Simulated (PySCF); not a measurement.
# TDDFT excited states: C3H10O2Si

C3H10O2Si.
InChI=1S/C3H10O2Si/c1-3(2)5-6-4/h3-4H,6H2,1-2H3

Level of theory: PySCF, TDDFT PBE0/def2-SVPD, vertical, gas phase, core orbitals frozen in the response. One conformer (not necessarily the lowest) at the PBE0-D3(BJ)/def2-SVP geometry, without solvent, vibrations or thermal averaging. Torsions of this conformer, `[CH3:1][CH:2]([CH3:3])[O:4][SiH2:5][OH:6]`: C1–C2–O4–Si5 -152°, C2–O4–Si5–O6 142°, H–O6–Si5–O4 -53°.

| state | E (eV) | E (hartree) | f | main configurations (H = HOMO, L = LUMO) |
| --- | --- | --- | --- | --- |
| S1 | 7.14 | 0.2623 | 0.012 | H→L (93%) |
| S2 | 7.55 | 0.2774 | 0.013 | H→L+1 (90%) |
| S3 | 7.78 | 0.2859 | 0.031 | H-1→L (72%), H-2→L (18%) |
| S4 | 7.97 | 0.2928 | 0.0046 | H-2→L (70%), H-1→L (20%) |
| S5 | 8.09 | 0.2972 | 0.0062 | H→L+2 (79%) |
| S6 | 8.17 | 0.3004 | 0.052 | H-1→L+1 (92%) |
| S7 | 8.43 | 0.3098 | 0.048 | H→L+3 (50%), H-2→L+1 (38%) |
| S8 | 8.54 | 0.3137 | 0.034 | H-2→L+1 (39%), H→L+3 (34%) |
| S9 | 8.60 | 0.3159 | 0.0097 | H-3→L (73%) |
| S10 | 8.73 | 0.3208 | 0.030 | H→L+4 (64%), H-1→L+2 (15%) |

Triplets (Tamm–Dancoff): T1 6.89 eV, H→L (85%); T2 7.28 eV, H→L+1 (70%), H→L+2 (11%); T3 7.44 eV, H-1→L (59%), H-2→L (25%); T4 7.78 eV, H-2→L (44%), H-1→L (30%).

The lowest singlet comes at 174 nm (689 kJ/mol) in the vacuum ultraviolet; it is weak; its leading configuration is HOMO→LUMO (93%). The most intense listed level is S6 at 8.17 eV (152 nm, f = 0.052), 1.04 eV above S1. Löwdin shares by element: HOMO oxygen 46% or more, carbon 18% or more, silicon 11% (atoms not listed hold the other 26%); LUMO oxygen 36%, silicon 27%, hydrogen 16% or more (atoms not listed hold the other 21%). Orbital energies (eV): HOMO-3 -9.86, HOMO-2 -9.04, HOMO-1 -8.72, HOMO -8.14, LUMO 0.21, LUMO+1 0.63, LUMO+2 1.18. Weighted by f, the mean energy of these states is 8.22 eV. Of the 10 states listed, 7 reach f = 0.01 and none stays under 0.0005. The vertical ionisation energy (ΔSCF) is 10.07 eV, 1.34 eV above S10. Only the lowest 10 singlets were computed, as vertical energies without vibronic structure.

Time: 6.2 min (with the writing of density and orbital grids); peak memory 0.96 GiB. Hardware: Arm Neoverse N1, one thread, on a shared host.

Without π bonds the low states are Rydberg-like; a valence basis with one diffuse set may place them up to an eV too high.
